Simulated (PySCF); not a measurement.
[Ru(NCH)6]2+: multiplets, ligand field and magnetism

[Ru(NCH)6]2+ holds Ru(II), d6, at total charge +2. The structure is a PBE0-D3(BJ)/def2-SVP, IEF-PCM water geometry optimised for multiplicity 1; coordination octahedral, point group Oh, metal–donor distances 2.00 Å.

The d shell alone is too small an active space for [Ru(NCH)6]2+ (an active orbital has only 0.62 squared overlap with the free ion's shell): its levels, fitted parameters, g values and moments show what this model gives and aren't sound predictions.

```
19

Ru    0.0000    0.0000    0.0000
N     1.9951    0.0000    0.0000
C     3.1432    0.0000    0.0000
H     4.2292    0.0000    0.0000
N    -1.9951    0.0000    0.0000
C    -3.1432    0.0000    0.0000
H    -4.2292    0.0000    0.0000
N     0.0000    1.9951    0.0000
C     0.0000    3.1432    0.0000
H     0.0000    4.2292    0.0000
N     0.0000   -1.9951    0.0000
C     0.0000   -3.1432    0.0000
H     0.0000   -4.2292    0.0000
N     0.0000    0.0000    1.9951
C     0.0000    0.0000    3.1432
H     0.0000    0.0000    4.2292
N     0.0000    0.0000   -1.9951
C     0.0000    0.0000   -3.1432
H     0.0000    0.0000   -4.2292
```

Method (PySCF 2.14, density fitting): CASSCF(6,5) with orbitals averaged over all microstates of the shell, strongly contracted NEVPT2 on the averaged canonical orbitals; basis x2c-TZVPall on the metal, x2c-SVPall elsewhere; spin-free X2C; IEF-PCM water; spin-orbit coupling by state interaction with the mean-field operator over all roots.

## Spin-free states

| 2S+1 | deg. | symmetry | free-ion term | CASSCF / cm⁻¹ | NEVPT2 / cm⁻¹ | f(ED) |
| --- | --- | --- | --- | --- | --- | --- |
| 1 | 1 | 1A1g | 1G 0.54 | 0 | 0 | – |
| 3 | 3 | 3T1g | 3H 0.41 | 26939 | 32776 | – |
| 3 | 3 | 3T2g | 3G 0.38 | 32067 | 36769 | – |
| 1 | 3 | 1T1g | 1I 0.56 | 32451 | 37900 | 0 |
| 1 | 3 | 1T2g | 1D 0.33 | 42441 | 45475 | 0 |
| 5 | 3 | 5T2g | 5D 1.00 | 45455 | 57985 | – |
| 3 | 3 | 3T1g | 3H 0.68 | 60241 | 70797 | – |
| 3 | 3 | 3T2g | 3H 0.56 | 60574 | 71019 | – |
| 3 | 2 | 3Eg | 3G 0.52 | 62772 | 73020 | – |
| 3 | 3 | 3T1g | 3G 0.50 | 63853 | 73650 | – |
| 3 | 3 | 3T2g | 3D 0.50 | 66306 | 74979 | – |
| 1 | 3 | 1T2g | 1I 0.74 | 66730 | 76405 | 0 |
| 1 | 2 | 1Eg | 1G 0.73 | 67941 | 77665 | 0 |
| 1 | 1 | 1A1g | 1I 0.51 | 68721 | 78314 | 0 |
| 1 | 3 | 1T2g | 1D 0.47 | 74110 | 81866 | 0 |
| 1 | 3 | 1T1g | 1G 0.41 | 73931 | 82142 | 0 |
| 1 | 1 | 1A2g | 1F 0.68 | 74449 | 82280 | 0 |
| 3 | 1 | 3A2g | 3F 1.00 | 74930 | 83624 | – |
| 3 | 3 | 3T1g | 3F 0.54 | 80168 | 85414 | – |
| 1 | 2 | 1Eg | 1G 0.55 | 82031 | 88236 | 0 |
| 1 | 3 | 1T2g | 1G 0.48 | 87878 | 93054 | 0 |
| 5 | 2 | 5Eg | 5D 1.00 | 81933 | 98019 | – |
| 1 | 2 | 1Eg | 1D 0.49 | 95621 | 101287 | 0 |
| 1 | 1 | 1A1g | 1G 0.67 | 101228 | 106836 | 0 |
| 3 | 2 | 3Eg | 3H 0.72 | 96090 | 110246 | – |
| 3 | 3 | 3T1g | 3H 0.39 | 97060 | 110983 | – |
| 3 | 3 | 3T2g | 3F 0.51 | 97844 | 111720 | – |
| 3 | 1 | 3A1g | 3G 1.00 | 98872 | 112484 | – |
| 3 | 2 | 3Eg | 3D 0.76 | 102109 | 114661 | – |
| 3 | 1 | 3A2g | 3F 1.00 | 103966 | 114910 | – |
| 1 | 3 | 1T2g | 1I 0.44 | 104671 | 116965 | 0 |
| 1 | 1 | 1A2g | 1I 0.68 | 104619 | 117152 | 0 |
| 1 | 3 | 1T1g | 1F 0.50 | 106966 | 119060 | 0 |
| 1 | 2 | 1Eg | 1D 0.59 | 112739 | 119850 | 0 |
| 1 | 1 | 1A1g | 1S 0.69 | 114074 | 121895 | 0 |
| 3 | 3 | 3T2g | 3F 0.74 | 113285 | 122923 | – |
| 3 | 3 | 3T1g | 3P 0.64 | 114004 | 123409 | – |
| 1 | 3 | 1T1g | 1G 0.86 | 120305 | 128777 | 0 |
| 1 | 3 | 1T2g | 1G 0.43 | 121131 | 130949 | 0 |
| 3 | 3 | 3T1g | 3F 0.42 | 136946 | 152676 | – |
| 1 | 2 | 1Eg | 1D 0.44 | 146572 | 160457 | 0 |
| 1 | 3 | 1T2g | 1D 0.41 | 149371 | 160944 | 0 |
| 1 | 1 | 1A1g | 1S 0.49 | 165278 | 172706 | 0 |

Energies are counted from the ground state at NEVPT2 level. Weights follow the labels. f(ED) is the electric-dipole oscillator strength from the ground state at the fixed geometry, without vibronic coupling; occupations, where given, run over the ligand-field orbitals from the lowest.

## Ligand-field fit

```json
{"cm⁻¹": "10Dq", "CASSCF": "35742"}
{"cm⁻¹": "B", "CASSCF": "687"}
{"cm⁻¹": "B, free ion", "CASSCF": "858"}
{"cm⁻¹": "C", "CASSCF": "2784"}
{"cm⁻¹": "C, free ion", "CASSCF": "3419"}
{"cm⁻¹": "rms of the fit", "CASSCF": "477"}
```

```csv
orbital,CASSCF / cm⁻¹,metal share,main function
1,0,0.91,degenerate set
2,0,0.91,degenerate set
3,0,0.91,degenerate set
4,35742,0.82,degenerate set
5,35742,0.82,degenerate set
```

ζ = 957 cm⁻¹, against 1050 for the free ion.

## Magnetism

The lowest spin-orbit level is 1-fold; the next lies at 32420.2 cm⁻¹. μeff is 0.36 μB at 300 K and 0.07 μB at 10 K; the ground state is a spin singlet, and the moment comes from mixing with excited states or their population.

| T / K | χT / cm³ K mol⁻¹ | μeff / μB |
| --- | --- | --- |
| 2 | 0.000 | 0.03 |
| 5 | 0.000 | 0.05 |
| 10 | 0.001 | 0.07 |
| 20 | 0.001 | 0.09 |
| 30 | 0.002 | 0.11 |
| 50 | 0.003 | 0.15 |
| 75 | 0.004 | 0.18 |
| 100 | 0.005 | 0.21 |
| 150 | 0.008 | 0.25 |
| 200 | 0.011 | 0.29 |
| 250 | 0.013 | 0.33 |
| 300 | 0.016 | 0.36 |

Powder magnetisation at 2 K: 0.00 μB at 0.5 T, 0.00 μB at 1 T, 0.00 μB at 2 T, 0.00 μB at 3 T, 0.00 μB at 5 T, 0.00 μB at 7 T.

NEVPT2 lifts 1T1g from 32451 to 37900 cm⁻¹; on the d shell alone it tends to overshoot states that fill the eg-type orbitals. Gaps between spin states lean to high spin in this active space.

The job took 57 s on one thread of Arm Neoverse V2 (shared host), with 261 basis functions and a peak of 1.1 GiB, launched as `OMP_NUM_THREADS=1 python lf_run.py task.json out`.
